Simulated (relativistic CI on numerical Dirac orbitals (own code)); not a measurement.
**Energy levels of No XXIII**

Computed by Dirac-Coulomb-Breit CI, KLI orbitals optimised for each configuration, QED by a radiative potential, unscaled Slater integrals (own radial code, finite nucleus).

CI space (outside the closed core [Kr] 4d10 4f14 5s2): 5p6 5d10 6s2, 5p6 5d10 6s 5f, 5p6 5d10 6s 6p, 5p6 5d10 6s 6d, 5p6 5d9 6s2 5f, 5p6 5d10 5f 6d, 5p6 5d10 6s 6f, 5p6 5d10 5f 5g, 5p6 5d10 6p 6d, 5p6 5d10 6s 6g, 5p6 5d10 6s 5g, 5p6 5d10 5g 6p, 5p6 5d9 6s2 5g, 5p6 5d10 6s 7s, 5p5 5d10 6s2 5f, 5p6 5d9 6s2 6p, 5p6 5d10 5f 6g, 5p6 5d10 6s 7p, 5p6 5d10 6p 6g, 5p6 5d10 5f2, 5p6 5d9 5f3, 5p6 5d10 6p2, 5p6 5d9 5f 6p2, 5p6 5d10 5f 6p, 5p6 5d9 5f2 6p, 5p6 5d10 6d2, 5p6 5d9 5f 6d2, 5p6 5d10 5g2, 5p6 5d9 5f 5g2, 5p6 5d10 5f 6f, 5p6 5d9 5f2 6f. Double excitations out of closed p, d and f shells are left out; levels of such configurations are missing from the list, as are those of other unlisted configurations, and high levels can miss mixing partners. Some configurations lack a partner that the ground configuration has and come out too high, among them 5p6 5d9 6s2 5g, 5p5 5d10 6s2 5f, 5p6 5d9 6s2 6p.

| No. | Configuration | Term | J | E (cm⁻¹) | % | Next component (%) | Lifetime (s) | jj configuration (%) |
| --- | --- | --- | --- | --- | --- | --- | --- | --- |
| 1 | 5p6 5d10 6s2 | 1S | 0 | 0 | 99 | 1 5p6 5d10 6p2 1S |  | closed (99) |
| 2 | 5p6 5d10 6s 5f | 3F° | 2 | 68207 | 99 | 1 5p6 5d9 5f2 6p 3F° | 3.33e+08 | 6s 5f5/2 (99) |
| 3 | 5p6 5d10 6s 5f | 3F° | 3 | 72738 | 75 | 24 1F° | 5.55e-01 | 6s 5f5/2 (96) |
| 4 | 5p6 5d10 6s 5f | 3F° | 4 | 99853 | 99 | 1 5p6 5d9 5f2 6p 3F° | 3.29e-03 | 6s 5f7/2 (99) |
| 5 | 5p6 5d10 6s 5f | 1F° | 3 | 109465 | 75 | 24 3F° | 2.14e-03 | 6s 5f7/2 (96) |
| 6 | 5p6 5d10 5f2 | 3H | 4 | 171528 | 83 | 15 1G | 1.03e-05 | 5f5/2^2 (99) |
| 7 | 5p6 5d10 5f2 | 3F | 2 | 183856 | 78 | 20 1D | 5.03e-07 | 5f5/2^2 (93) |
| 8 | 5p6 5d10 5f2 | 3H | 5 | 200918 | 100 |  | 1.76e-03 | 5f5/2 5f7/2 (100) |
| 9 | 5p6 5d10 5f2 | 1G | 4 | 207780 | 46 | 40 3F | 5.39e-07 | 5f5/2 5f7/2 (99) |
| 10 | 5p6 5d10 5f2 | 3F | 3 | 208432 | 100 |  | 9.77e-07 | 5f5/2 5f7/2 (100) |
| 11 | 5p6 5d10 5f2 | 3P | 0 | 219110 | 84 | 16 1S | 6.02e-01 | 5f5/2^2 (91) |
| 12 | 5p6 5d10 5f2 | 3H | 6 | 221566 | 76 | 24 1I | 6.66e-03 | 5f5/2 5f7/2 (61) |
| 13 | 5p6 5d10 5f2 | 3P | 2 | 228020 | 44 | 39 1D | 8.86e-07 | 5f5/2 5f7/2 (90) |
| 14 | 5p6 5d10 5f2 | 3P | 1 | 237136 | 100 |  | 5.29e-03 | 5f5/2 5f7/2 (100) |
| 15 | 5p6 5d10 5f2 | 3F | 4 | 240426 | 58 | 39 1G | 8.11e-07 | 5f7/2^2 (100) |
| 16 | 5p6 5d10 5f2 | 1I | 6 | 247232 | 76 | 24 3H | 1.58e-03 | 5f7/2^2 (61) |
| 17 | 5p6 5d10 6s 6p | 3P° | 0 | 250735 | 100 |  | 1.68e-04 | 6s 6p1/2 (100) |
| 18 | 5p6 5d10 5f2 | 3P | 2 | 262277 | 55 | 41 1D | 1.73e-07 | 5f7/2^2 (96) |
| 19 | 5p6 5d10 6s 6p | 3P° | 1 | 269115 | 73 | 26 1P° | 2.30e-10 | 6s 6p1/2 (98) |
| 20 | 5p6 5d10 5f2 | 1S | 0 | 303376 | 83 | 16 3P | 6.49e-05 | 5f7/2^2 (91) |
| 21 | 5p6 5d10 5f 6p | 3G | 3 | 374243 | 72 | 20 1F | 7.09e-11 | 5f5/2 6p1/2 (100) |
| 22 | 5p6 5d10 5f 6p | 3F | 2 | 387181 | 49 | 30 1D | 6.11e-11 | 5f5/2 6p1/2 (99) |
| 23 | 5p6 5d10 5f 6p | 3D | 3 | 412634 | 51 | 32 3F | 6.26e-11 | 5f7/2 6p1/2 (100) |
| 24 | 5p6 5d10 5f 6p | 3G | 4 | 415121 | 43 | 30 1G | 6.72e-11 | 5f7/2 6p1/2 (99) |
| 25 | 5p6 5d10 6s 6p | 3P° | 2 | 583445 | 99 |  | 1.58e-07 | 6s 6p3/2 (99) |
| 26 | 5p6 5d10 6p2 | 3P | 0 | 604801 | 70 | 29 1S | 2.34e-11 | 6p1/2^2 (99) |
| 27 | 5p6 5d10 6s 6p | 1P° | 1 | 617146 | 71 | 27 3P° | 6.83e-12 | 6s 6p3/2 (97) |
| 28 | 5p6 5d10 5f 6p | 3F | 3 | 695172 | 44 | 29 1F | 7.78e-12 | 5f5/2 6p3/2 (99) |
| 29 | 5p6 5d10 5f 6p | 3F | 2 | 705544 | 48 | 40 3D | 7.35e-12 | 5f5/2 6p3/2 (100) |
| 30 | 5p6 5d10 5f 6p | 3G | 4 | 707706 | 57 | 25 1G | 8.15e-12 | 5f5/2 6p3/2 (92) |
| 31 | 5p6 5d10 5f 6p | 3D | 1 | 716149 | 100 |  | 7.08e-12 | 5f5/2 6p3/2 (100) |
| 32 | 5p6 5d10 5f 6p | 3F | 4 | 733539 | 55 | 44 1G | 7.96e-12 | 5f7/2 6p3/2 (92) |
| 33 | 5p6 5d10 5f 6p | 3D | 3 | 733880 | 46 | 35 1F | 7.46e-12 | 5f7/2 6p3/2 (99) |
| 34 | 5p6 5d10 5f 6p | 3G | 5 | 735090 | 100 |  | 8.21e-12 | 5f7/2 6p3/2 (100) |
| 35 | 5p6 5d10 5f 6p | 1D | 2 | 753107 | 58 | 39 3D | 7.30e-12 | 5f7/2 6p3/2 (99) |
| 36 | 5p6 5d10 6p2 | 3P | 1 | 910822 | 100 |  | 5.74e-12 | 6p1/2 6p3/2 (100) |
| 37 | 5p6 5d10 6p2 | 1D | 2 | 915596 | 62 | 32 3P | 9.96e-12 | 6p1/2 6p3/2 (94) |
| 38 | 5p6 5d10 6s 6d | 3D | 1 | 1058592 | 100 |  | 1.84e-12 | 6s 6d3/2 (100) |
| 39 | 5p6 5d10 6s 6d | 3D | 2 | 1067756 | 80 | 18 1D | 1.76e-12 | 6s 6d3/2 (92) |
| 40 | 5p6 5d10 6s 6d | 3D | 3 | 1115383 | 100 |  | 3.03e-12 | 6s 6d5/2 (100) |
| 41 | 5p6 5d10 5f 6d | 3F° | 2 | 1127567 | 61 | 30 1D° | 3.08e-12 | 5f5/2 6d3/2 (98) |
| 42 | 5p6 5d10 5f 6d | 3G° | 3 | 1128251 | 75 | 19 1F° | 2.42e-12 | 5f5/2 6d3/2 (98) |
| 43 | 5p6 5d10 5f 6d | 3H° | 4 | 1128264 | 74 | 22 1G° | 3.87e-12 | 5f5/2 6d3/2 (97) |
| 44 | 5p6 5d10 6s 6d | 1D | 2 | 1133584 | 70 | 20 3D | 2.93e-12 | 6s 6d5/2 (87) |
| 45 | 5p6 5d10 5f 6d | 3D° | 1 | 1146569 | 56 | 27 1P° | 2.98e-12 | 5f5/2 6d3/2 (95) |

Energies count from the lowest computed level; ° marks odd parity; lifetimes are radiative, by E1, M1, E2, M2, E3 decay to levels of this space only. Filled j subshells are mostly left out of the jj labels.

The mean weight of the leading LS term, summed over parents, in these 45 levels is 74 %, and that of the leading jj configuration (from the same eigenvectors) 96 %, so jj coupling describes them better and the LS labels are nominal.

At this charge transitions that keep the count of f electrons are usually good to a few per cent. Terms inside the open d or f shell come out 10 to 20 % too wide with unscaled integrals. Levels that differ in their count of f electrons can be misplaced by several ten thousand cm⁻¹, since the correlation energy of f electrons is missing or only estimated; rates across such gaps can be off by orders of magnitude.

LS names give the leading component of a level, which can be under half, so a name can repeat, a term be missing and a line seem to break the LS rules.

Time and hardware: the calculation behind this needed 9.5 s on one thread of Intel Xeon 6975P-C (Granite Rapids). The host was shared, so the time is rough.
